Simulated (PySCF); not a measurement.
Isomers of C6H11F3O, one GFN2-xTB conformer each. Single-point energies are computed at PBE0/pcSseg-1 (PySCF, gas phase, no added dispersion term), electronic only.

| SMILES | GFN2-xTB relative energy (kcal/mol) |
| --- | --- |
| CC[C@@H](C)OC(F)(F)CF | 0.0 |
| CCOC(C)(C)C(F)(F)F | 2.4 |

Conformers: `[CH3:1][CH2:2][C@@H:3]([CH3:4])[O:5][C:6]([F:7])([F:8])[CH2:9][F:10]` with C1–C2–C3–C4 68°, C2–C3–O5–C6 113°, C3–O5–C6–F7 -60°, O5–C6–C9–F10 -55°; `[CH3:1][CH2:2][O:3][C:4]([CH3:5])([CH3:6])[C:7]([F:8])([F:9])[F:10]` with C1–C2–O3–C4 165°, C2–O3–C4–C5 171°.

Q: What does PBE0/pcSseg-1 give for the same structures?

A: 
```tsv
SMILES	PBE0/pcSseg-1 E (Eh)	PBE0/pcSseg-1 (kcal/mol)	GFN2-xTB (kcal/mol)	point group
CCOC(C)(C)C(F)(F)F	-609.32312	0.0	2.4	C1
CC[C@@H](C)OC(F)(F)CF	-609.31877	2.7	0.0	C1
```

GFN2-xTB puts CC[C@@H](C)OC(F)(F)CF lowest instead. 

Q: Which frontier levels, dipoles and rotational constants go with these structures?

A: 
```csv
SMILES,"HOMO (eV, PBE0/pcSseg-1)",LUMO (eV),dipole (D),"A, B, C (MHz)"
CCOC(C)(C)C(F)(F)F,-7.83,1.47,1.83,"1873, 1001, 890.1"
CC[C@@H](C)OC(F)(F)CF,-8.80,1.41,1.85,"2230, 739.6, 676.5"
```

Q: As an exercise, what shares would exp(−E/RT) give at 2000 K from these electronic energies alone (no entropy, no degeneracies)?

A: RT = 3.974 kcal/mol: CCOC(C)(C)C(F)(F)F 66.5 %, CC[C@@H](C)OC(F)(F)CF 33.5 %.

Of two timed runs behind this (PBE0/pcSseg-1 NMR shielding; inputs of 21 atoms), the shorter needed 47 s of wall time and the longer 2.4 min, on one thread of AMD EPYC or Arm Neoverse V2. The hosts were shared with other jobs.
